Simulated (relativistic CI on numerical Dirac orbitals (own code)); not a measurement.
## What each ingredient does to the levels of Rg⁵⁴⁺

Base calculation: Dirac-Coulomb-Breit CI, orbitals from a KLI potential per configuration, a model potential for QED, unscaled Slater integrals.

Configurations in the expansion (outside the closed core [Ar] 3d10): 4s2 4p6 4d10 4f11, 4s2 4p6 4d9 4f12, 4s2 4p6 4d8 4f13, 4s2 4p6 4d10 4f10 5s, 4s2 4p6 4d10 4f9 5s2, 4s2 4p5 4d10 4f12, 4s2 4p6 4d10 4f10 5p, 4s2 4p6 4d10 4f9 5s 5p, 4s2 4p6 4d9 4f11 5s, 4s2 4p6 4d10 4f10 5d, 4s2 4p4 4d10 4f13, 4s2 4p6 4d9 4f10 5s2, 4s 4p6 4d10 4f12, 4s2 4p6 4d10 4f9 5p2, 4s2 4p5 4d9 4f13, 4s2 4p6 4d10 4f10 6s, 4p6 4d10 4f13, 4s 4p6 4d9 4f13, 4s 4p5 4d10 4f13, 4s 4p6 4d10 4f11 5s, 4p6 4d10 4f12 5s, 4p6 4d10 4f12 5p, 4p6 4d10 4f11 5s2. Levels of other configurations are missing.

Variants: (1) only the first 3 configurations; (2) one mean potential for all configurations. Shifts of the energy above 4s2 4p6 4d10 4f11 4I°_15/2, in eV, for the lowest level and the first level of each name with at least 55 % of one term (blank where a level changes its place among those of its configuration and J or its character, or is not in the variant):

```tsv
Level	Base	Δ(1)	Δ(2)
4s2 4p6 4d10 4f11 4I°_15/2	0.000	0.000	0.000
4s2 4p6 4d10 4f11 2D°_5/2	17.419	+0.251	-0.024
4s2 4p6 4d10 4f11 4I°_13/2	35.136	-0.016	+0.027
4s2 4p6 4d10 4f11 4F°_7/2	42.850	+0.056	+0.015
4s2 4p6 4d10 4f11 4G°_9/2	46.655	+0.055	+0.011
4s2 4p6 4d10 4f11 2P°_1/2	49.303	+0.366	+0.006
4s2 4p6 4d10 4f11 2I°_13/2	50.130	+0.135	+0.008
4s2 4p6 4d10 4f11 2L°_17/2	52.123	-0.017	+0.006
4s2 4p6 4d10 4f11 4D°_7/2	53.385	+0.074	+0.003
4s2 4p6 4d10 4f11 2G°_7/2	65.220	+0.119	-0.013
4s2 4p6 4d10 4f11 4I°_11/2	73.396	+0.009	+0.049
4s2 4p6 4d10 4f11 2K°_13/2	82.873	+0.058	+0.037
4s2 4p6 4d10 4f11 2L°_15/2	87.146	-0.014	+0.033
4s2 4p6 4d10 4f11 4D°_1/2	89.480	+0.153	+0.028
4s2 4p6 4d9 4f12 4K_17/2	495.445	-0.225	-0.406
4s2 4p6 4d9 4f12 4H_13/2	498.085	+0.075	-0.407
4s2 4p6 4d10 4f10 5s 6I_15/2	500.770		+1.067
```

At this charge energies of transitions that change n are usually good to better than 1 %, and those within a shell (Δn = 0) to a few per cent.

Ionisation energy from the two ground configurations alone: base 3204.24 eV.

LS names give the leading component of a level, which can be under half, so a name can repeat, a term be missing and a line seem to break the LS rules.

Timing: 3 timed runs behind this took 0.26 to 15 s of wall time each, on one thread (processor not recorded).
